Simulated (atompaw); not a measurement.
# Plane-wave convergence, PAW (atompaw) potential for francium (Fr)

| Property | Result |
| --- | --- |
| Element | Fr |
| Generator | atompaw 4.2.0.5 |
| Type | PAW |
| Functional | PBE |
| Relativity | scalar-relativistic |
| Frozen core | [Xe] 4f14 5d10 |
| Valence charge | 9 |
| Reference configuration | 6s2 6p6 7s1 7p0 |
| Partial waves | 6s (bound): rc 3.00 bohr; 7s (bound): rc 3.00 bohr; 6p (bound): rc 3.00 bohr; 7p (bound, empty): rc 3.00 bohr; 6d channel at 0.2 Ry: rc 3.00 bohr |
| Local potential | bessel scheme, radius 1.95 bohr |
| Core correction | smooth core density matched at 2.90 bohr |
| Augmentation charge | sinc compensation charge, radius 2.40 bohr; PAW radius 3.00 bohr; waves and projectors: custom polynom vanderbiltortho |

The pseudo-atom Hamiltonian at the reference potential is diagonalised in spherical Bessel functions j_l(qr) that vanish at 20 bohr, with q² up to the cutoff. All-electron valence levels (Ry): 6s -2.0915, 7s -0.1595, 6p -0.8973, 7p -0.0445.

Problem. How do the lowest levels (Ry) of each channel move with the cutoff, and are there ghosts?

Solution.

```json
{"cutoff (Ry)": "8", "s #1": "-2.0911", "s #2": "-0.1594", "p #1": "-0.8969", "p #2": "-0.0435", "p #3": "0.0639", "d #1": "-0.0153", "d #2": "0.0640", "f #1": "0.0777", "f #2": "0.1917", "Σ f·Δε (mRy)": "3.0"}
{"cutoff (Ry)": "10", "s #1": "-2.0913", "s #2": "-0.1594", "p #1": "-0.8970", "p #2": "-0.0435", "p #3": "0.0639", "d #1": "-0.0153", "d #2": "0.0640", "f #1": "0.0777", "f #2": "0.1917", "Σ f·Δε (mRy)": "2.2"}
{"cutoff (Ry)": "12", "s #1": "-2.0914", "s #2": "-0.1594", "p #1": "-0.8971", "p #2": "-0.0435", "p #3": "0.0639", "d #1": "-0.0153", "d #2": "0.0640", "f #1": "0.0777", "f #2": "0.1916", "Σ f·Δε (mRy)": "1.1"}
{"cutoff (Ry)": "15", "s #1": "-2.0914", "s #2": "-0.1594", "p #1": "-0.8972", "p #2": "-0.0436", "p #3": "0.0639", "d #1": "-0.0153", "d #2": "0.0640", "f #1": "0.0777", "f #2": "0.1916", "Σ f·Δε (mRy)": "0.2"}
{"cutoff (Ry)": "18", "s #1": "-2.0915", "s #2": "-0.1594", "p #1": "-0.8972", "p #2": "-0.0436", "p #3": "0.0639", "d #1": "-0.0153", "d #2": "0.0640", "f #1": "0.0777", "f #2": "0.1916", "Σ f·Δε (mRy)": "0.1"}
{"cutoff (Ry)": "21", "s #1": "-2.0915", "s #2": "-0.1594", "p #1": "-0.8973", "p #2": "-0.0436", "p #3": "0.0639", "d #1": "-0.0153", "d #2": "0.0640", "f #1": "0.0777", "f #2": "0.1916", "Σ f·Δε (mRy)": "0.1"}
{"cutoff (Ry)": "400", "s #1": "-2.0915", "s #2": "-0.1594", "p #1": "-0.8973", "p #2": "-0.0436", "p #3": "0.0639", "d #1": "-0.0153", "d #2": "0.0640", "f #1": "0.0777", "f #2": "0.1916", "Σ f·Δε (mRy)": "0.0"}
```

Result: no extra level below or beside the all-electron valence levels (s, p, d, f tested); 10 mRy is reached at 8 Ry and 1 mRy at 15 Ry.

Cost: the atompaw run behind this took 1.7 min (wall time) on one thread (processor not recorded).
